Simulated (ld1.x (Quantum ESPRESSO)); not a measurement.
## Building the ultrasoft potential for Cf (PBEsol, scalar-relativistic).

| Property | Result |
| --- | --- |
| Element | californium |
| Generator | ld1.x (Quantum ESPRESSO) 7.5 |
| Type | ultrasoft |
| Functional | PBEsol |
| Relativity | scalar-relativistic |
| Frozen core | [Rn] 5f9 |
| Valence charge | 3 |
| Reference configuration | 6d1 7s1 7p0 (charge +1) |
| Partial waves | 7s (bound): rcut 2.25, rcutus 3.10 bohr; 7s channel at 0.5 Ry: rcut 2.25, rcutus 3.10 bohr; 7p (bound, empty): rcut 3.10, rcutus 3.25 bohr; 7p channel at 3 Ry: rcut 3.10, rcutus 3.25 bohr; 6d (bound): rcut 2.75, rcutus 3.65 bohr; 6d channel at 0.8 Ry: rcut 2.75, rcutus 3.65 bohr |
| Local potential | all-electron potential smoothed inside 2.60 bohr (lloc = -1) |
| Core correction | Bessel-smoothed model core inside 1.40 bohr |
| Augmentation charge | PSQ, radius 2.35 bohr |

Task: Estimate the cutoffs (Ry, on a coarse ladder) from which the occupation-weighted sum of valence levels, in a spherical-Bessel basis at the reference potential, stays within 10 and 1 mRy of its value at 400 Ry.

Result: 6 Ry and 8 Ry.

Task: What does a ghost test show?

Result: Ghost state, extra bound levels that the all-electron valence spectrum of the same l lacks: s at -11.8 eV. A true bound ghost makes a file unfit for plane-wave use. The logarithmic derivative shows an extra or strongly shifted pseudo pole above the reference energy (p near 1.21 Ry).

Task: Is the overlap operator S = 1 + Σ q|β⟩⟨β| positive definite (Bessel basis up to 400 Ry)?

Result: Yes: its lowest eigenvalue is 0.44 (s channel).

Test run stopped at test 1 of 7 (negative rho).

The run behind this took 1.9 s (wall time) on one thread (processor not recorded).
